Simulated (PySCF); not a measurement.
C₃H₁₁FO₃Si₃.
SMILES: `C[C@@H](F)C[SiH]1O[SiH2]O[SiH2]O1`

The closed-shell ground state was solved at several levels (PySCF, density fitting, gas phase, non-relativistic). Isolated species at its PBE0-D3(BJ)/def2-SVP geometry (one conformer only).

```
        level  basis functions  total energy (Eh)  HOMO (eV)  LUMO (eV)  gap (eV)  dipole (D)
 KT2/pcSseg-1              246         -1329.3275      -6.94      -0.52      6.42        1.89
PBE0/pcSseg-1              246         -1314.2932      -8.24       0.60      8.84        1.97
```

(1) Estimate the row for CAM-B3LYP/def2-SVPD, a basis of 312 functions; the other rows only guide the guess.

(2) Over all these levels, which gives the widest orbital gap and which the narrowest?

(3) How far do the dipole and the HOMO energy spread over the levels?

Answers

(1) Total energy -1314.5008 Eh, HOMO -9.59 eV, LUMO 0.93 eV, gap 10.52 eV, dipole 2.04 D.

(2) CAM-B3LYP/def2-SVPD (range-separated hybrid) has the widest, 10.52 eV, and KT2/pcSseg-1 (GGA) the narrowest, 6.42 eV. Functional and basis both differ between the two, so the spread mixes both effects.

(3) The dipole runs from 1.89 to 2.04 D (mean 1.97 D) and the HOMO from -9.59 to -6.94 eV.

Wall-clock times with 21 atoms in the input: PBE0/pcSseg-1 NMR shielding, 48 s; KT2/pcSseg-1 NMR shielding, 59 s; TDDFT CAM-B3LYP/def2-SVPD, 9.6 min. They ran on one thread (processor not recorded). The times give a sense of scale, and aren't a controlled comparison.
